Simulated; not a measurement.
`FC1[SiH2][Se]1`. Charge 0, multiplicity 1.

```xyz
7

F     0.138    1.472    1.304
C     0.572    0.636    0.322
Si   -0.614   -0.556   -0.467
Se    0.988   -1.235    0.929
H     1.419    1.072   -0.200
H    -2.008   -0.522    0.021
H    -0.496   -0.868   -1.909
```

**Question.** List the harmonic frequencies (cm⁻¹, unscaled) at PBE0-D4/def2-TZVP. (Estimate.)

**Answer.** The program gave: 248, 289, 420, 531, 543, 566, 670, 762, 941, 958, 1120, 1315, 2245, 2271, 3165.

**Question.** Is this a minimum?

**Answer.** Yes, all 15 modes are real.

**Question.** Give the ideal-gas thermochemistry at 298.15 K and 1 bar (rigid rotor, harmonic oscillator; point group C1, symmetry number 1).

**Answer.** Zero-point energy 96.0 kJ/mol; H(298) − E = 111.5 kJ/mol; entropy 310.4 J/(mol·K), of which translation 170.6, rotation 111.9, vibration 27.9; G(298) − E = 18.9 kJ/mol.

**Question.** And at 400, 500, 600, 800 and 1000 K?

**Answer.** 
```tsv
T (K)	H − E (kJ/mol)	S (J/mol/K)	G − E (kJ/mol)
400	120.4	336.1	-14.0
500	130.5	358.5	-48.8
600	141.5	378.5	-85.6
800	165.4	412.9	-164.9
1000	191.3	441.8	-250.4
```

**Question.** Rotational constants (cm⁻¹)?

**Answer.** 0.1619, 0.1038, 0.06824.

Wall times of runs on this molecule (7 atoms): PBE0-D4/def2-TZVP relaxation, 25 s; PBE0-D4/def2-TZVP vibrational analysis, 1.7 min. They ran on 2 threads of AMD EPYC 7B13. The hosts were shared with other jobs. The program was a development build.
